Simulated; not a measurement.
Gd3+, 61 electrons, occupied as [Xe] 4f7. Method: scalar-relativistic Kohn-Sham, revPBE, spin-polarised, spherical densities, point nucleus; open shells are filled with parallel spins first (spin-orbit coupling, left out, can overturn this in heavy ions); computed with a radial shooting solver on a logarithmic mesh with Libxc functionals.

Local quantities along the radius. ELF = 1/(1 + alpha^2) is the electron localisation function; alpha = (tau - tau_W)/tau_unif compares the Pauli kinetic energy density with that of the uniform gas (summed over spins); r v_xc is r times the local exchange-correlation potential of spin up (hartree bohr); -r V(r) is the screened charge that the Kohn-Sham potential of spin up presents (atomic units). tau is taken from the large components.

| r (bohr) | ELF | alpha | r v_xc | -r V(r) |
|---|---|---|---|---|
| 0.001366 | 0.999 | 0.02465 | -0.1358 | 63.55 |
| 0.001807 | 0.999 | 0.02622 | -0.1564 | 63.39 |
| 0.002391 | 0.999 | 0.02889 | -0.1837 | 63.17 |
| 0.003163 | 0.999 | 0.03327 | -0.2183 | 62.88 |
| 0.004152 | 0.998 | 0.04019 | -0.2590 | 62.52 |
| 0.005494 | 0.997 | 0.05220 | -0.3077 | 62.03 |
| 0.007269 | 0.995 | 0.07379 | -0.3614 | 61.40 |
| 0.009618 | 0.987 | 0.1158 | -0.4165 | 60.59 |
| 0.01262 | 0.961 | 0.2019 | -0.4656 | 59.59 |
| 0.0167 | 0.860 | 0.4028 | -0.5040 | 58.30 |
| 0.0221 | 0.589 | 0.8359 | -0.5256 | 56.70 |
| 0.02901 | 0.349 | 1.366 | -0.5408 | 54.78 |
| 0.03838 | 0.382 | 1.272 | -0.6122 | 52.43 |
| 0.05079 | 0.625 | 0.7739 | -0.7587 | 49.66 |
| 0.0672 | 0.745 | 0.5853 | -0.8748 | 46.38 |
| 0.0882 | 0.602 | 0.8129 | -0.9039 | 42.72 |
| 0.1167 | 0.345 | 1.379 | -0.8882 | 38.48 |
| 0.1544 | 0.504 | 0.9925 | -1.051 | 34.00 |
| 0.2043 | 0.739 | 0.5939 | -1.222 | 29.32 |
| 0.2682 | 0.575 | 0.8592 | -1.163 | 24.71 |
| 0.3548 | 0.226 | 1.850 | -1.027 | 20.04 |
| 0.4695 | 0.613 | 0.7948 | -1.327 | 15.77 |
| 0.6212 | 0.713 | 0.6341 | -1.436 | 11.86 |
| 0.8153 | 0.448 | 1.109 | -1.286 | 8.818 |
| 1.079 | 0.359 | 1.336 | -1.173 | 6.594 |
| 1.427 | 0.629 | 0.7675 | -1.161 | 5.157 |
| 1.874 | 0.638 | 0.7525 | -0.9717 | 4.254 |
| 2.479 | 0.298 | 1.535 | -0.6024 | 3.647 |
| 3.28 | 0.027 | 5.956 | -0.5065 | 3.510 |
| 4.34 | 0.000 | 49.70 | -0.2641 | 3.264 |

On this mesh the ELF has minima near r = 0.034, 0.12, 0.35, 0.94 bohr, which separate the shells, and maxima near 0.067 (0.74), 0.20 (0.74), 0.54 (0.72), 1.6 (0.68).

Self-consistent cycle (total energy in hartree, residual of the potential): 1: -11258.71091, 1e+01; 2: -11268.10298, 6e+00; 3: -11270.27804, 8e-01; 4: -11270.18305, 1e+00; 5: -11270.35415, 5e-02; 6: -11270.35875, 6e-03; 7: -11270.35874, 5e-03; 8: -11270.35874, 2e-03; 9: -11270.35874, 2e-04; 10: -11270.35874, 9e-05; 11: -11270.35874, 3e-05; 12: -11270.35874, 1e-06; 13: -11270.35874, 4e-08; 14: -11270.35874, 6e-10.

Time and hardware: the calculation behind this took 0.33 s of wall time on one thread of Intel Xeon Platinum 8488C. The host was shared, so the time is rough.
